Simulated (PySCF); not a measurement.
Work out the structure from these simulated measurements.

Formula: C6H3F3.

- 13C NMR: chemical shifts (computed TMS as zero) by class: 168.9 (1 C), 138.1 (1 C), 131.8 (1 C), 124.2 (1 C), 92.1 (1 C), 82.2 (1 C) ppm [GIAO PBE0/pcSseg-1]
- UV, first state: lowest singlet excitation: 5.20 eV (239 nm, f = 0.364) [TDDFT PBE0/def2-SVPD]
- 1H NMR: chemical shifts (computed TMS as zero) by class: 6.25 (1 H), 6.14 (1 H), 2.82 (1 H) ppm [GIAO PBE0/pcSseg-1]
- Polarisability: 76.2 au [PBE0/def2-SVPD]
- Rotational structure: rotational constants A, B, C: 2.230, 1.488, 0.893 GHz [GFN2-xTB]
- NMR, other nuclei: isotropic shieldings of nuclei other than C and H, by class: 267 (1 F), 274 (1 F), 367 (1 F) ppm [GIAO PBE0/pcSseg-1]

Electronic properties: PySCF, gas phase, density fitting. Levels stand in brackets. NMR shifts are as computed; neighbouring signals can stand in another order in a measured spectrum. Geometry: GFN2-xTB, one conformer, isolated molecule. NMR values are class means; diastereotopic atoms form classes of their own.

Question: What is the compound? Reason from the data.

Answer: Numbering: `[CH:1]#[C:2][C:3](=[CH2:4])[C:5]([F:6])=[C:7]([F:8])[F:9]`. Its formula, C6H3F3, gives 4 degrees of unsaturation: 0 rings and 4 π bonds in the structure found. 6 carbons fall into 6 classes; from least to most shielded: =CF2 carbon [C7] (168.9 ppm), vinylic C–F carbon [C5] (138.1 ppm), terminal =CH2 carbon [C4] (131.8 ppm), fully substituted alkene carbon [C3] (124.2 ppm), terminal alkyne carbon [C1] (92.1 ppm), alkyne carbon [C2] (82.2 ppm). Hydrogen classes from least to most shielded: 1 H on a terminal =CH2 carbon, C4 (6.25 ppm), 1 H on a terminal =CH2 carbon, C4 (6.14 ppm), 1 H on a terminal alkyne carbon, C1 (2.82 ppm). The other shieldings belong to: 267 ppm, vinyl fluorine [F9]; 274 ppm, vinyl fluorine [F8]; 367 ppm, vinyl fluorine [F6]. S1 is mainly HOMO→LUMO (weight 0.94); the largest Löwdin shares of the orbital it empties are 0.24 on the terminal =CH2 carbon, 0.15 on the =CF2 carbon, 0.14 on the vinylic C–F carbon and 0.14 on the fully substituted alkene carbon, of the orbital it fills 0.30 on the terminal =CH2 carbon, 0.19 on the fully substituted alkene carbon, 0.12 on the =CF2 carbon and 0.09 on the terminal alkyne carbon. The optimised geometry has point group Cs and is an asymmetric top. Structure: `C#CC(=C)C(F)=C(F)F`. Computed isomers that give other values at the same levels: `Fc1cccc(F)c1F` (rotational constant A: 2.330 GHz; this holds for the one conformer computed); `Fc1cc(F)cc(F)c1` (rotational constant A: 1.761 GHz; this holds for the one conformer computed); `C=C=CC#CC(F)(F)F` (13C chemical shifts (computed TMS as zero) by class: 234.0 (1 C), 124.7 (1 C), 87.6 (1 C), 87.5 (1 C), 82.8 (1 C), 77.2 (1 C) ppm). The assignments are read from this structure; whether some other isomer fits the data as well wasn't checked.

Shape of the structure used: `[CH:1]#[C:2][C:3](=[CH2:4])[C:5]([F:6])=[C:7]([F:8])[F:9]`: C2–C3–C5–F6 180°.

Timing: 5 timed runs behind this (inputs of 12 atoms) took 15 to 51 s of wall time each (median 34 s), on one thread of Intel Xeon Platinum 8259CL (where recorded). Of these: PBE0/pcSseg-1 NMR shielding (2 runs), 15 to 29 s each; TDDFT PBE0/def2-SVPD, 51 s. This isn't a like-for-like benchmark. Some hosts were shared with other jobs.
